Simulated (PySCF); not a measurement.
A species of formula C5H8ClF3Si has this rotational fingerprint, computed with PBE0/pcSseg-1 in PySCF (dipole) on a GFN2-xTB geometry, gas phase:

```
Rotational constants : A = 1136, B = 676.4, C = 475.3 MHz
Dipole components    : |μa| = 1.10 D, |μb| = 1.16 D, |μc| = 0.19 D
Inertial defect      : -128.61 u·Å²
κ                    : -0.39
```

Question: Which candidate fits, each taken in the one conformer that was computed?
A. `[F:1][C:2]([F:3])([F:4])[CH2:5][SiH2:6][CH2:7]/[CH:8]=[CH:9]/[Cl:10]` with C2–C5–Si6–C7 -71°, C5–Si6–C7–C8 -57°, Si6–C7–C8–C9 104°
B. `[CH2:1]=[CH:2][SiH2:3][C@:4]([CH3:5])([Cl:6])[C:7]([F:8])([F:9])[F:10]` with C1–C2–Si3–C4 -146°, C2–Si3–C4–C5 58°
C. `[F:1][C:2]([F:3])([F:4])[Si@H:5]([CH2:6][Cl:7])[CH:8]1[CH2:9][CH2:10]1` with C2–Si5–C6–Cl7 179°, C2–Si5–C8–C9 -176°
D. `[F:1][C:2]([F:3])([F:4])[C@@H:5]([Cl:6])[C@H:7]1[CH2:8][CH2:9][SiH2:10]1` with C2–C5–C7–C8 178°
E. `[F:1][CH2:2][C:3]([F:4])([F:5])[Si:6]1([CH2:7][Cl:8])[CH2:9][CH2:10]1` with F1–C2–C3–F4 148°, C2–C3–Si6–C7 -74°, C3–Si6–C7–Cl8 -176°

Answer: C. It is FC(F)(F)[Si@H](CCl)C1CC1, an asymmetric top, point group C1. The candidates at the same level (rigid rotor, commonest isotopes):

| SMILES | A (MHz) | B (MHz) | C (MHz) | μa (D) | μb (D) | μc (D) | Δ (u·Å²) | point group | rotor |
| --- | --- | --- | --- | --- | --- | --- | --- | --- | --- |
| C=C[SiH2][C@](C)(Cl)C(F)(F)F | 1532 | 670.3 | 594.4 | 2.81 | 0.61 | 1.41 | -233.61 | C1 | asymmetric top |
| FC(F)(F)[Si@H](CCl)C1CC1 | 1136 | 676.4 | 475.3 | 1.10 | 1.16 | 0.19 | -128.61 | C1 | asymmetric top |
| FCC(F)(F)[Si]1(CCl)CC1 | 1348 | 633.1 | 547.6 | 1.54 | 0.56 | 0.74 | -250.17 | C1 | asymmetric top |
| FC(F)(F)[C@@H](Cl)[C@H]1CC[SiH2]1 | 1567 | 729.2 | 650.1 | 1.94 | 0.44 | 1.40 | -238.23 | C1 | asymmetric top |
| FC(F)(F)C[SiH2]C/C=C/Cl | 1340 | 511.3 | 416.9 | 0.24 | 2.37 | 0.72 | -153.42 | C1 | asymmetric top |

`FC(F)(F)[C@@H](Cl)[C@H]1CC[SiH2]1` has A 38 % too high; `FC(F)(F)C[SiH2]C/C=C/Cl` has B 24 % too low; `FCC(F)(F)[Si]1(CCl)CC1` has A 19 % too high; `C=C[SiH2][C@](C)(Cl)C(F)(F)F` has A 35 % too high. No structure here is proved a minimum.

Cost: 5 timed runs behind this (PBE0/pcSseg-1 NMR shielding; inputs of 18 atoms) needed 45 s to 2.2 min of wall time each (median 1.8 min), on one thread of various Arm Neoverse and Intel Xeon processors. The hosts were shared, so the times are rough.
